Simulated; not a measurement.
Cost and result for the atomization energy of CH5AsO2, SMILES `OC[AsH]O` (9 atoms, 8 bonds).

Cartesian coordinates in Å:
```
O 0.8916 0.9217 -0.8457
C -0.1996 1.0481 0.0164
As -0.5023 -0.6033 1.0680
O -0.0418 -1.6603 -0.3361
H 0.8416 0.0390 -1.2361
H -1.1328 1.2615 -0.5233
H -0.0104 1.8729 0.7079
H 0.9062 -0.5975 1.6560
H -0.7525 -2.2821 -0.5072
```

Total charge 0; spin multiplicity 1. Correlated methods include outer-core shells of As, which these sets cover unevenly. Scalar relativity is left out up to krypton. Geometry: relaxed with PBE0-D4/def2-TZVP. It is one conformer, not always the lowest. Program: an electronic-structure code. All runs use 4 threads of a server CPU on a shared host. Times are those of one run each, without the atoms' runs, and a repeat can differ threefold. Electronic energies, without spin–orbit coupling; frozen cores. CCSD(T)/CBS adds CCSD(T) − MP2 in def2-TZVPP to the MP2 limit, and its time is that of the two runs behind it. T1 = 0.012. With those shells the extrapolation isn't a true limit. B3LYP takes the VWN-RPA correlation (the form of Gaussian; ORCA's B3LYP/G). HSE06 is the plane-wave form, built on full-range PBE exchange.

CCSD(T)/CBS is a level of theory with its own doubt, some kJ/mol a heavy atom from the limit and from the frozen cores, so smaller differences don't rank the functionals.

| level | functions | wall time |
| --- | --- | --- |
| LDA (SPW92)/def2-TZVPP | 211 | 0.6 s |
| PBE-D4/def2-TZVPP (with forces) | 211 | 1.2 s |
| PBE0-D4/def2-TZVPP | 211 | 1.4 s |
| HSE06-D4/def2-TZVPP | 211 | 1.7 s |
| CAM-B3LYP-D4/def2-TZVPP | 211 | 1.8 s |
| r2SCAN-D4/def2-TZVPP (with forces) | 211 | 1.8 s |
| B3LYP-D4/def2-TZVPP (with forces) | 211 | 2.1 s |
| B2PLYP/def2-TZVPP | 211 | 3 s |
| CCSD(T)/def2-SVP | 99 | 3.1 s |
| ωB97X-V/def2-TZVPP | 211 | 3.6 s |
| MP2/def2-QZVPP | 410 | 9.5 s |
| CCSD(T)/def2-TZVPP | 211 | 27 s |
| CCSD(T)/CBS(def2) | – | 36 s |

Problem. What atomization energy does each give, and how far from CCSD(T)/CBS? (Best estimate.)

Solution. Computed: 
| level | atomization (kcal/mol) | difference from CCSD(T)/CBS | per bond |
| --- | --- | --- | --- |
| LDA (SPW92)/def2-TZVPP | 858.4 | 129.7 | 16.2 |
| PBE-D4/def2-TZVPP (with forces) | 746.3 | 17.6 | 2.2 |
| PBE0-D4/def2-TZVPP | 722.8 | -5.9 | -0.7 |
| HSE06-D4/def2-TZVPP | 723.1 | -5.6 | -0.7 |
| CAM-B3LYP-D4/def2-TZVPP | 730.6 | 1.9 | 0.2 |
| r2SCAN-D4/def2-TZVPP (with forces) | 727.7 | -1.0 | -0.1 |
| B3LYP-D4/def2-TZVPP (with forces) | 727.5 | -1.2 | -0.2 |
| B2PLYP/def2-TZVPP | 718.1 | -10.6 | -1.3 |
| CCSD(T)/def2-SVP | 668.8 | -59.9 | -7.5 |
| ωB97X-V/def2-TZVPP | 731.3 | 2.6 | 0.3 |
| MP2/def2-QZVPP | 731.1 | 2.4 | 0.3 |
| CCSD(T)/def2-TZVPP | 706.4 | -22.3 | -2.8 |
| CCSD(T)/CBS(def2) | 728.7 | 0.0 | 0.0 |

From PBE to PBE0 (25 % exact exchange), in def2-TZVPP and without D4, the atomization energy moves by −22.9 kcal/mol: exact exchange takes away binding that semilocal exchange gives to molecules. At CCSD(T), def2-SVP lies −59.9 kcal/mol from the extrapolated value and def2-TZVPP −22.2 kcal/mol: correlation converges slowly with the basis, and small sets miss more of it in the bonded molecule than in its fragments. Leaving LDA and LC-ωPBE aside and taking each functional with its dispersion term where it has one, the values spread over 52.2 kcal/mol, from BHLYP-D4 to PBE-D4. LDA lies +116.0 kcal/mol from PBE without D4, its usual overbinding.

Hardware used for the timed runs behind this: 2 to 4 threads of Intel Xeon 6975P-C (where recorded). Some machines were shared, and the program was a development build.
